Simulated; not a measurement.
Basis-set extrapolation for C$_{3}$H$_{8}$ClFOSi (`CC(C)O[SiH](F)Cl`) (PBE0-D4/def2-TZVP geometry, frozen core). Multiplicity 1, RHF reference.

```json
{"": "HF", "def2-TZVPP": "-1041.329927", "def2-QZVPP": "-1041.366400"}
{"": "MP2 correlation", "def2-TZVPP": "-1.312223", "def2-QZVPP": "-1.418451"}
{"": "CCSD(T) correlation", "def2-TZVPP": "-1.420484", "def2-QZVPP": "not run"}
```

Energies in hartree. Use E(X) = E(∞) + A·exp(−7.88·√X) for Hartree–Fock and E(X) = E(∞) + B·X^(−2.97) for correlation, with X = 3 and 4, and add CCSD(T) minus MP2 of the smaller set to the MP2 limit.

Q: What is the CCSD(T) energy at the basis-set limit?

A: HF limit: -1041.366400 + (-0.036473) × 0.13774 = -1041.37142. MP2 limit: -1.418451 + (-0.106228) × 0.74074 = -1.49714. Higher-order term: -1.420484 − (-1.312223) = -0.10826. Total: -1042.97682 hartree, 142.1 kcal/mol below CCSD(T)/def2-TZVPP.

Wall-clock times of runs on this molecule (15 atoms): PBE0-D4/def2-TZVPP single point, 7.5 s; PBE0-D4/def2-TZVP relaxation, 2.4 min. They ran on one NVIDIA H100 GPU, with 2 threads of AMD EPYC 7R13. The hosts and some GPUs were shared, so the times are rough. The program was a development build.
